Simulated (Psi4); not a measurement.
## MP2, SCS-MP2 and SOS-MP2 from spin components

System: cyclopropene (C₃H₄), singlet, geometry from GFN2-xTB. Level: MP2/cc-pVDZ (Psi4 1.11). Sums are taken with unrounded values, so a last digit can differ.

Here is a job for Psi4.
```
memory 2 GB

molecule mol {
0 1
C    -0.023980   -0.009884    0.852919
C     0.014152   -0.642536   -0.506755
C     0.013921    0.654107   -0.491735
H     0.865702   -0.016920    1.474061
H    -0.947157   -0.016654    1.423095
H     0.028731   -1.565950   -1.030141
H     0.028167    1.589403   -0.993590
}

set {
  basis cc-pvdz
  reference rhf
  freeze_core true
}

energy('mp2')
print_variables()
```

It gave an SCF energy of -115.832169 Eh, a same-spin correlation energy of -0.097018 Eh and an opposite-spin one of -0.302834 Eh.

Task: Work out the MP2, SCS-MP2 (6/5 and 1/3) and SOS-MP2 (1.3 and 0) correlation and total energies.

Result: MP2: -0.302834 + (-0.097018) = -0.399852 Eh, total -116.232022 Eh, as the program printed. SCS-MP2: 1.2 × (-0.302834) + (-0.097018)/3 = -0.395740 Eh, total -116.227910 Eh. SOS-MP2: 1.3 × (-0.302834) = -0.393684 Eh, total -116.225854 Eh. Opposite spins carry 76 % of the MP2 correlation; same-spin pairs are already kept apart by exchange.
